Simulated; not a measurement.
The structure below was handed to an optimiser as a first guess. [NbO2Cl2]−, start shape: square pyramidal with the centre at the apex.

```xyz
5

Nb     0.1043     0.1043     0.7800
O      1.9344     0.1043    -0.0734
O      0.1043     1.9344    -0.0734
Cl    -2.2474     0.1043    -0.3166
Cl     0.1043    -2.2474    -0.3166
```
Charge -1, spin multiplicity 1.

Calculation: PBE0-D3(BJ)/def2-TZVPD with def2 ECPs, restricted.

After 7 energy evaluations the energy has fallen by 102.7 kcal/mol and the intended bonds are there, in a shape that is four-coordinate with largest angles of 170° and 170°, trans Cl/O, Cl/O. The end point (C2v): first-order saddle, 179i cm⁻¹. The lowest imaginary mode moves mainly O2, O3. The symmetry of the start probably held the run here.
Followed downhill from there, the structure relaxes by a further 62.2 kcal/mol and now the bonds are those of the previous point, in a shape that is tetrahedral (now against before: Cl–Nb 2.39 against 2.55 Å; sorted bond angles differing by up to 60°). The end point (C2v): minimum.

Final geometry:
```xyz
5

Nb     0.0957     0.0956     0.0178
O      1.4506     0.3938    -1.0109
O      0.1785     1.2354     1.3127
Cl    -1.9350     0.4040    -1.2056
Cl     0.2102    -2.1289     0.8860
```

Bonds are judged by distance (1.2 times the sum of covalent radii, 1.32 for bridging hydrogen, 1.5 where pieces are held stiffly; atoms across a flat four-ring of two O, N, S or halogen bridges, and doubly bridged s-block atoms, are not joined).
